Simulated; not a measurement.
Reactions of F₂H₅NOSi₂ (`O[SiH](F)N[SiH2]F`).

Computed with an electronic-structure code on PBE0-D4/def2-TZVP structures; ΔE is electronic, products minus reactants. CBS: MP2 limit from def2 TZ/QZ plus the TZ coupled-cluster correction, frozen cores. This one scheme is used for every species. Functionals use def2-TZVPP. For Ge outer-core shells are correlated without core-valence functions, which leaves a few kJ/mol of doubt a bond. Scalar relativity is left out up to krypton. One conformer a species, not always the lowest.

```json
{"reaction": "`O[SiH](F)N[SiH2]F` + `BO` → `BO[SiH](O)F` + `N[SiH2]F`", "ωB97M-V (kJ/mol)": "-30", "CCSD(T)/CBS(def2) (kJ/mol)": "-30"}
{"reaction": "`O[SiH](F)N[SiH2]F` + H₂ → `F[SiH3]` + `N[SiH](O)F`", "ωB97M-V (kJ/mol)": "57", "CCSD(T)/CBS(def2) (kJ/mol)": "58"}
{"reaction": "`O[SiH](F)N[SiH2]F` + `S[SiH2]Cl` → `F[SiH2]S[SiH2]Cl` + `N[SiH](O)F`", "ωB97M-V (kJ/mol)": "5", "CCSD(T)/CBS(def2) (kJ/mol)": "5"}
{"reaction": "`O[SiH](F)N[SiH2]F` + `[SiH3][SiH2]S` → `O[SiH](F)[SiH2]S` + `F[SiH2]N[SiH3]`", "ωB97M-V (kJ/mol)": "35", "CCSD(T)/CBS(def2) (kJ/mol)": "37"}
{"reaction": "`O[SiH](F)N[SiH2]F` + `F[SiH2][SiH2]F` → `O[SiH](F)N[SiH3]` + `F[SiH2][SiH](F)F`", "ωB97M-V (kJ/mol)": "5", "CCSD(T)/CBS(def2) (kJ/mol)": "6"}
{"reaction": "`O[SiH](F)N[SiH2]F` + `[CH3][AlH][CH2][GeH3]` → `[CH3][AlH][CH2][SiH2]F` + `O[SiH](F)[NH][GeH3]`", "ωB97M-V (kJ/mol)": "39", "CCSD(T)/CBS(def2) (kJ/mol)": "43"}
{"reaction": "`O[SiH](F)N[SiH2]F` + `O[SiH2][S][GeH3]` → `O[SiH2]S[SiH2]F` + `O[SiH](F)[NH][GeH3]`", "ωB97M-V (kJ/mol)": "45", "CCSD(T)/CBS(def2) (kJ/mol)": "45"}
```

Largest T1 diagnostic: 0.014, for `BO`.

Wall times of runs on species here (2 to 13 atoms): PBE0-D4/def2-TZVPP single point (20 runs), 0.05 to 7 s each on 2 to 4 threads, plus one NVIDIA H100 GPU for one of the runs; PBE0-D4/def2-TZVP vibrational analysis (12 runs), 0.15 s to 2.3 min each on 2 to 4 threads, plus one NVIDIA H100 GPU for 2 of the runs. They ran on various AMD EPYC and Arm Neoverse processors (where recorded). Some hosts and some GPUs were shared, so the times are rough. The program was a development build.
